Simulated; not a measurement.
Reaction (substitution at a C–Sb bond): `C[CH2][SbH][SiH3]` + `CNBCl` → `CCN(C)BCl` + `[SiH3][SbH2]`

Isolated molecules relaxed with PBE0-D4/def2-TZVP; ΔE leaves out vibrations. CBS: MP2 limit from def2 TZ/QZ plus the TZ coupled-cluster correction, frozen cores. DFT in def2-TZVPP. B3LYP here is the variant with VWN-RPA as its local correlation; programs differ in this. def2 core potentials past Kr. For Sb outer-core shells are correlated without core-valence functions, which leaves a few kJ/mol of doubt a bond. Each species was taken in one conformer, which may not be the lowest.

(1) Is it downhill or uphill in electronic energy at CCSD(T)/CBS, and by how much? (An estimate is asked.)

(2) What do these levels give: PBE0-D4, ωB97X-V, r2SCAN, PBE0, B3LYP, HF/def2-TZVPP, MP2/def2-TZVPP, SCS-MP2/def2-TZVPP, CCSD/def2-TZVPP, CCSD(T)/def2-TZVPP, HF/def2-QZVPP, CCSD/CBS(def2)? (Estimate.)

Largest T1 diagnostic among the species: 0.014.

Answers

(1) The program gave: Uphill: ΔE = +29.2 kJ/mol.

(2) Computed: PBE0-D4 24.3, ωB97X-V 20.6, r2SCAN 25.8, PBE0 26.2, B3LYP 28.2, HF/def2-TZVPP 24.9, MP2/def2-TZVPP 29.2, SCS-MP2/def2-TZVPP 27.9, CCSD/def2-TZVPP 23.7, CCSD(T)/def2-TZVPP 23.6, HF/def2-QZVPP 25.3, CCSD/CBS(def2) 29.3 kJ/mol.

The D4 term adds −3.1 kJ/mol with B3LYP and −1.9 kJ/mol with PBE0; it sums over pairs of atoms, weighted by their polarisabilities, and B3LYP, whose exchange is more repulsive, gets the larger term.

Wall times of runs on species here (7 to 15 atoms): PBE0-D4/def2-TZVPP single point (4 runs), 2.4 to 20 s each on 2 to 4 threads, plus one NVIDIA H100 GPU for one of the runs; PBE0-D4/def2-TZVP vibrational analysis (3 runs), 92 s to 3.1 min each on 2 to 4 threads. They ran on AMD EPYC 7R13 or Arm Neoverse V2 (where recorded). Some hosts and some GPUs were shared, so the times are rough. The program was a development build.
